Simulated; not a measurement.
Reactions of `[BH2][AlH][O]C`.

Gas-phase electronic energies from the program, PBE0-D4/def2-TZVP geometries. CCSD(T)/CBS adds triple-zeta CCSD(T) − MP2 to the extrapolated MP2 energy (def2 sets, frozen cores). This one scheme is used for every species. DFT in def2-TZVPP. For Ge outer-core shells are correlated without core-valence functions, which leaves a few kJ/mol of doubt a bond. Scalar relativity is left out up to krypton. One conformer a species, not always the lowest.

```tsv
reaction	B2PLYP (eV)	ωB97X-V (eV)	r2SCAN-D4 (eV)	MP2/CBS(def2) (eV)
`[BH2][AlH][O]C` + `BOCC` → `B[O][AlH][BH2]` + `CCOC`	-0.15	-0.15	-0.15	-0.16
`[BH2][AlH][O]C` + `[SiH3]O[SiH](S)Cl` → `B[SiH](Cl)O[SiH3]` + `C[O][AlH][SH]`	-0.70	-0.66	-0.70	-0.68
`[BH2][AlH][O]C` + `FC([SiH3])SS` → `BSC(F)[SiH3]` + `C[O][AlH][SH]`	-2.93	-2.83	-2.93	-2.99
`[BH2][AlH][O]C` + `CC(=N)CF` → `C[O][AlH][CH2]F` + `BC(C)=N`	-0.28	-0.17	-0.26	-0.28
`[BH2][AlH][O]C` + `NCO[SiH3]` → `[BH2][AlH][O][SiH3]` + `COCN`	-0.41	-0.41	-0.40	-0.44
`[BH2][AlH][O]C` + `C[O][GeH2][Cl]` → `C[O][AlH][O]C` + `[BH2][GeH2][Cl]`	-1.42	-1.35	-1.41	-1.45
`[BH2][AlH][O]C` + `C[SiH](S)Cl` → `BS[SiH](C)Cl` + `C[O][AlH2]`	-1.33	-1.29	-1.37	-1.42
`[BH2][AlH][O]C` + `B1CO1` → `CC1BO1` + `[BH2][AlH][OH]`	-0.74	-0.73	-0.76	-0.86
`[BH2][AlH][O]C` + `NB(Cl)[O][GeH3]` → `BOB(N)Cl` + `C[O][AlH][GeH3]`	-1.76	-1.69	-1.82	-1.77
`[BH2][AlH][O]C` + `FC1C=C1S` → `BC1=CC1F` + `C[O][AlH][SH]`	-2.30	-2.23	-2.35	-2.37
```

Q: Give the CCSD(T)/CBS values in the same order. (Estimate.)

A: Computed: -0.15, -0.67, -2.89, -0.22, -0.43, -1.40, -1.31, -0.80, -1.75, -2.29 eV.

Largest T1 diagnostic: 0.016, for `B1CO1`.

Wall-clock times of runs on species here (6 to 12 atoms): PBE0-D4/def2-TZVPP single point (29 runs), 0.9 to 5.5 s each; wB97X-V/def2-TZVPP single point (29 runs), 2.7 to 14 s each; PBE0-D4/def2-TZVP relaxation (29 runs), 7 s to 4.2 min each; PBE0-D4/def2-TZVP vibrational analysis (24 runs), 27 s to 5.2 min each. They ran on 2 to 4 threads of various AMD EPYC and Arm Neoverse processors (where recorded). Some hosts were shared, so the times are rough. The program was a development build.
